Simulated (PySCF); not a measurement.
Ranking problems on computed properties.

All species are isolated and taken at one optimised geometry, non-relativistic unless stated; the electronic structure was computed with PySCF and density fitting.

The conformers computed, where there is a choice (atom-mapped SMILES and torsion angles):
- `[CH:1]#[C:2][CH2:3][n:4]1[n:5][c:6]([CH:7]=[CH2:8])[cH:9][c:10]1[CH3:11]`: C2–C3–N4–N5 -109°, N5–C6–C7–C8 178°
- `[CH3:1][C:2]#[C:3][Si@@H:4]([NH2:5])[SiH3:6]`: H–N5–Si4–C3 -60°, H–N5–Si4–C3 77°
- `[F:1][SiH2:2][N:3]([CH2:4][SiH3:5])[C:6]1=[CH:7][CH2:8]1`: F1–Si2–N3–C4 23°, Si2–N3–C4–Si5 89°, Si2–N3–C6–C7 4°
- `[CH:1]#[C:2][CH2:3][P@@:4](=[S:5])([CH2:6][PH2:7])[C:8]([CH3:9])=[O:10]`: C2–C3–P4–S5 -63°, C3–P4–C6–P7 63°, C3–P4–C8–C9 96°, H–P7–C6–P4 106°, H–P7–C6–P4 -162°
- `[CH3:1][O:2][C:3]1([CH3:4])[CH:5]=[CH:6]1`: C1–O2–C3–C4 179°
- `[CH3:1][C@@H:2]([F:3])[O:4][C:5](=[S:6])[CH2:7][C:8]([F:9])([F:10])[F:11]`: C1–C2–O4–C5 164°, C2–O4–C5–S6 -5°, O4–C5–C7–C8 -56°, C5–C7–C8–F9 -52°
- `[CH2:1]=[N:2][C:3](=[CH2:4])[NH:5][C:6]([CH3:7])=[O:8]`: C1–N2–C3–C4 -35°, N2–C3–N5–C6 179°, C3–N5–C6–C7 -178°
- `[F:1][c:2]1[cH:3][cH:4][cH:5][c:6](-[n:7]2[n:8][cH:9][c:10]([F:11])[n:12]2)[cH:13]1`: C5–C6–N7–N8 180°
- `[CH3:1][O:2][C:3]1([CH3:4])[CH:5][CH+:6]1`: C1–O2–C3–C4 0°
- `[CH3:1]/[CH:2]=[CH:3]/[P@@:4]([CH3:5])(=[O:6])[C:7]([F:8])([F:9])[F:10]`: C2–C3–P4–C5 -133°, C3–P4–C7–F8 171°

Problem. Rank by dipole moment, lowest first (PBE0/pcSseg-1 at GFN2-xTB geometries).
A. `F[SiH2]N(C[SiH3])C1=CC1`
B. `CC#C[Si@@H](N)[SiH3]`
C. `C#CC[P@@](=S)(CP)C(C)=O`
D. `C#CCn1nc(C=C)cc1C`

Solution. A (0.27 D), C (1.43 D), B (2.24 D), D (2.86 D).

Problem. Rank by HOMO energy, lowest first (PBE0/pcSseg-1 at GFN2-xTB geometries).
A. `C[C@@H](F)OC(=S)CC(F)(F)F`
B. `CC#C[Si@@H](N)[SiH3]`
C. `C=NC(=C)NC(C)=O`
D. `C1=CC1(OC)C`

Solution. B (-7.28 eV), A (-7.14 eV), D (-6.74 eV), C (-6.55 eV).

Problem. Rank by HOMO–LUMO gap, highest first (PBE0/pcSseg-1 at GFN2-xTB geometries).
A. `C#CC[P@@](=S)(CP)C(C)=O`
B. `CC#C[Si@@H](N)[SiH3]`
C. `C#CCn1nc(C=C)cc1C`
D. `n1n(-c2cccc(c2)F)ncc1F`
E. `C1=CC1(OC)C`

Solution. B (7.03 eV), E (6.63 eV), C (6.06 eV), D (5.53 eV), A (4.73 eV).

Problem. Rank by smallest rotational constant, lowest first (GFN2-xTB).
A. `N[Si@@H]([SiH3])C#CC`
B. `c1(nn(CC#C)c(C)c1)C=C`
C. `Fc1cccc(-n2ncc(F)n2)c1`
D. `COC1(C)[CH][CH+]1` [radical]
E. `C=NC(=C)NC(C)=O`
F. `F[SiH2]N(C[SiH3])C1=CC1`
G. `COC1(C)C=C1`
H. `C/C=C/[P@@](C)(=O)C(F)(F)F`

Solution. C (0.359 GHz), B (0.582 GHz), H (0.686 GHz), F (0.743 GHz), A (0.862 GHz), E (0.985 GHz), D (2.415 GHz), G (2.547 GHz).

Problem. Give the two extremes of that set in cm⁻¹.

Solution. `Fc1cccc(-n2ncc(F)n2)c1`: 0.0120 cm⁻¹; `COC1(C)C=C1`: 0.0850 cm⁻¹.

Time and hardware: 10 timed runs behind this (inputs of 14 to 21 atoms) needed 12 s to 2.5 min of wall time each (median 48 s), on one thread of various Arm Neoverse and Intel Xeon processors (where recorded). Some hosts were shared with other jobs, which can slow a run.
